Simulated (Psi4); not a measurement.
C5H11N2 (SMILES CC(=[N])NC(C)C), doublet, geometry from GFN2-xTB, with bond 10-1 at 1.3 times its length. Base run: Psi4 with B3LYP/6-31G.

The Psi4 input:
```
memory 2 GB

molecule mol {
0 2
  C     2.520539    0.337923   -0.063675
  C     1.010948    0.516751    0.029626
  N     0.488184    1.603192   -0.267586
  N     0.369249   -0.604476    0.519352
  C    -1.058819   -0.783437    0.312340
  C    -1.782389    0.489864    0.719845
  C    -1.367708   -1.150698   -1.142740
  H     2.901027    0.012793    0.902391
  H     2.751014   -0.412367   -0.818531
  H     3.124423    1.561840   -0.423188
  H     0.910428   -1.456484    0.478100
  H    -1.361188   -1.613036    0.965804
  H    -1.253016    1.324463    0.223330
  H    -1.723173    0.647767    1.793186
  H    -2.820469    0.475924    0.403329
  H    -2.430218   -1.338764   -1.269711
  H    -1.076277   -0.328770   -1.793030
  H    -0.820650   -2.044358   -1.439379
}

set basis 6-31g
set reference uks

energy('b3lyp')
print_variables()
```

Variants of this job, named by their change:

```csv
change,ΔE vs base (mEh),SCF cycles,grid points,basis functions,outcome
base,0.000,11,377805,85,converged
dft_radial_scheme = mura,0.000,11,384634,85,converged
cholesky_tolerance = 1e-6 (with scf_type cd),0.008,11,377805,85,converged
dft_pruning_scheme = robust,0.000,11,256595,85,converged
scf_type = dfdirj+cosx,-,-,-,85,cut at the time limit
guess = sapgau,0.000,12,377805,85,converged
diis_max_vecs = 3,0.000,16,377805,85,converged
dft_spherical_points = 974,0.026,11,1215528,85,converged
ints_tolerance = 1e-8,0.000,11,377805,85,converged
scf_type = mem_df,0.000,11,377805,85,converged
guess = sadno,0.000,13,377805,85,converged
scf_type = cd,0.054,11,377805,85,converged
dft_spherical_points = 590,0.027,11,737027,85,converged
```

Open shells are given as the SCF converged; they aren't shown to be the lowest states, and a large step between rows can be another state.
